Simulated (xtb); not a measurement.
C$_{2}$H, doublet, geometry from GFN2-xTB; GFN2-xTB with ALPB(water) (xtb).

This input is right and runs as meant.

Here is a job for xtb.
```
$ xtb mol.xyz --gfn 2 --chrg 0 --uhf 1 --alpb water --json

# file mol.xyz
3

C     -0.00000000    -0.00000000    -0.46866096
C      0.00000000     0.00000000     0.72327087
H     -0.00000000    -0.00000000    -1.52765945
```

It converges to -4.58039 Eh.

Edit:
```diff
-$ xtb mol.xyz --gfn 2 --chrg 0 --uhf 1 --alpb water --json
+$ xtb mol.xyz --gfn 2 --chrg 0 --uhf 1 --json
 # file mol.xyz
-3
+2
```

**Question.** What does the program do after this edit?

**Answer.** The first line of the XYZ file counts one atom too few, so the H atom is never read, and with `--alpb water` gone there is no solvent. What is computed is gas-phase C$_{2}$, with closed-shell occupations despite `--uhf 1`. The run ends without an error, but with the wrong result: -4.04359 Eh against -4.58039 Eh for the correct input (totals of different molecules, so not comparable). Signs: gap 2.78 eV in place of 6.16 eV; gradient norm 0.097 Eh/bohr in place of 0.002 Eh/bohr.

Edit:
```diff
-C     -0.00000000    -0.00000000    -0.46866096
-C      0.00000000     0.00000000     0.72327087
-H     -0.00000000    -0.00000000    -1.52765945
+C    -0.00000000   -0.00000000   -0.88564086
+C     0.00000000    0.00000000    1.36678386
+H    -0.00000000   -0.00000000   -2.88685797
```

**Question.** Predict the outcome of the edited job.

**Answer.** Coordinates in bohr were typed where the program reads ångström. The run ends without an error, but with the wrong result: -4.16407 Eh against -4.58039 Eh for the correct input (261.2 kcal/mol). Signs: gap 0.58 eV in place of 6.16 eV; gradient norm 0.116 Eh/bohr in place of 0.002 Eh/bohr.

Edit:
```diff
 3
-
```

**Question.** What does the program do after this edit?

**Answer.** The XYZ file lacks its comment line. The program stops before any SCF cycle: `-1- Error: Atom number missmatch in xyz file`.

Edit:
```diff
 # file mol.xyz
-3
+4
 
 C     -0.00000000    -0.00000000    -0.46866096
 C      0.00000000     0.00000000     0.72327087
+C     0.00000000    0.00000000    0.72327087
```

**Question.** What happens when this is run?

**Answer.** The line of atom 2 was pasted twice. The program stops before any SCF cycle: `-1- Found *very* short distance of  0.000E+00 for C2-C3`.
